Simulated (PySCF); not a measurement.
**Finite-field polarisability of Se⁺ (selenium, charge +1)**

[Ar] 3d10 4s2 4p3, high-spin 4S determinant. Computed with PySCF 2.14 in ANO-RCC-VTZP, with scalar relativity by spin-free X2C-1e. Frozen: [Ar] 3d10. Energy changes in a uniform field (μhartree):

```
axis  F (au)        HF       MP2      CCSD   CCSD(T)
   x  0.0038   -99.332   -98.064   -98.048   -98.007
   x  0.0076  -397.372  -392.303  -392.242  -392.079
```

Question: Derive α along x at CCSD(T) from the two fields.

Answer: With ΔE = −αF²/2 − γF⁴/24, α = −(16 ΔE(F) − ΔE(2F))/(6F²) = 13.57 bohr³.

Question: And the mean polarisability at each level?

Answer: HF 13.76, MP2 13.58, CCSD 13.58, CCSD(T) 13.57 bohr³.

The basis has no added diffuse functions, which lowers α.
